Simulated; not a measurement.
Calculated with an electronic-structure code (gas phase, PBE0-D4/def2-TZVP geometries, no zero-point term in ΔE). CBS: MP2 limit from def2 TZ/QZ plus the TZ coupled-cluster correction, frozen cores. This one scheme is used for every species. DFT in def2-TZVPP. One conformer a species, not always the lowest.

Reaction (cleavage of the Si–Si bond): `[SiH3][SiH]1CO1` + `SS` → `SS[SiH]1CO1` + SiH₄

`[SiH3][SiH]1CO1`:

```xyz
10

Si    0.910    0.213   -1.548
Si    0.067    0.511    0.603
C    -1.005   -0.725    1.388
O    -1.599    0.455    0.761
H     0.727    1.446   -2.359
H     2.363   -0.096   -1.470
H     0.194   -0.918   -2.190
H     0.751    1.518    1.454
H    -1.271   -1.656    0.892
H    -1.138   -0.747    2.468
```

`SS`:

Z-matrix (Å, degrees):
```
S
S 1 2.046
H 1 1.347 2 98.6
H 2 1.347 1 98.6 3 -90.5
```

`SS[SiH]1CO1`:

```xyz
9

S     2.167    0.938    0.776
S     1.196   -0.654    1.662
Si   -0.541   -0.741    0.449
C    -1.107    0.557   -0.660
O    -0.379   -0.632   -1.190
H     2.740    0.255   -0.231
H    -1.399   -1.813    0.998
H    -2.133    0.613   -1.018
H    -0.544    1.478   -0.787
```

SiH₄:

Cartesian coordinates in Å:
```
Si 0.000 0.000 0.000
H 0.008 1.475 -0.170
H -0.983 -0.601 -0.936
H -0.377 -0.335 1.396
H 1.353 -0.539 -0.290
```

```csv
species,r2SCANh-D4 energy (Eh)
`[SiH3][SiH]1CO1`,-695.83875
`SS`,-797.55123
`SS[SiH]1CO1`,-1201.56170
SiH₄,-291.85342
```

Q: Work out ΔE.

A: ΔE = (-1201.56170) + (-291.85342) − (-695.83875) − (-797.55123) = -0.02514 Eh = -66.0 kJ/mol. CCSD(T)/CBS gives -68.3 kJ/mol.

Largest T1 diagnostic among the species: 0.015.

The D4 term adds −7.5 kJ/mol with B3LYP and −4.0 kJ/mol with PBE0; it sums over pairs of atoms, weighted by their polarisabilities, and B3LYP, whose exchange is more repulsive, gets the larger term. From BLYP to BHLYP (50 % exact exchange), in def2-TZVPP and without D4, ΔE moves by −7.9 kJ/mol.

B3LYP here is the variant with VWN-RPA as its local correlation; programs differ in this.

Wall times of runs on species here (4 to 10 atoms): PBE0-D4/def2-TZVPP single point (4 runs), 0.45 to 4.3 s each; r2SCANh-D4/def2-TZVPP single point (4 runs), 1.1 to 7.5 s each; PBE0-D4/def2-TZVP relaxation (4 runs), 2 to 49 s each; CCSD(T)/def2-TZVPP single point (4 runs), 1 s to 2.4 min each; PBE0-D4/def2-TZVP vibrational analysis (4 runs), 9 s to 2.9 min each. They ran on 2 to 4 threads of Arm Neoverse V1 or Arm Neoverse V2 (where recorded). Some hosts were shared, so the times are rough. The program was a development build.
